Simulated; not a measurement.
`[CH3][W](=[O])(=[O])[F]` + `NC#C[TeH]` → `[CH3][W]([NH2])(=[O])=[O]` + `FC#C[TeH]`  (redistribution)

Computed with an electronic-structure code on PBE0-D4/def2-TZVP structures; ΔE is electronic, products minus reactants. CBS: MP2 limit from def2 TZ/QZ plus the TZ coupled-cluster correction, frozen cores. Functionals use def2-TZVPP. def2 core potentials past Kr. For Te, W outer-core shells are correlated without core-valence functions, which leaves a few kJ/mol of doubt a bond. One conformer a species, not always the lowest.

CCSD(T)/CBS gives +31.7 kcal/mol.

Task: Another level gave +33.8 kcal/mol. Which?
A. r2SCAN-D4/def2-TZVPP
B. RPA@PBE/def2-TZVPP
C. PBE-D4/def2-TZVPP
D. SCS-MP2/def2-TZVPP

Result: C. PBE-D4 33.8, r2SCAN-D4 35.4, SCS-MP2/def2-TZVPP 32.0, RPA@PBE/def2-TZVPP 29.6 kcal/mol.

Largest T1 diagnostic among the species: 0.023, so the coupled-cluster value is less sure than usual.

Leaving LDA and LC-ωPBE aside and taking each functional with its dispersion term where it has one, the values, not all of them listed here, spread over 2.8 kcal/mol, from ωB97M-V to r2SCAN-D4. In def2-TZVPP, CCSD(T) changes the Hartree–Fock value by −3.0 kcal/mol (the triples alone add −0.2 kcal/mol) and MP2 changes it by −1.4 kcal/mol.

CCSD(T)/CBS has its own doubt, a few kJ/mol and more with outer-core shells, so smaller differences from it don't rank the levels.

Wall times of runs on species here (5 to 10 atoms): PBE-D4/def2-TZVPP single point (4 runs), 1.6 to 2.8 s each; r2SCAN-D4/def2-TZVPP single point (4 runs), 2.6 to 6 s each; wB97M-V/def2-TZVPP single point (4 runs), 6 to 12 s each; CCSD(T)/def2-TZVPP single point (4 runs), 59 s to 4 min each. They ran on 2 to 4 threads of various Arm Neoverse and Intel Xeon processors. The hosts were shared, so the times are rough. The program was a development build.
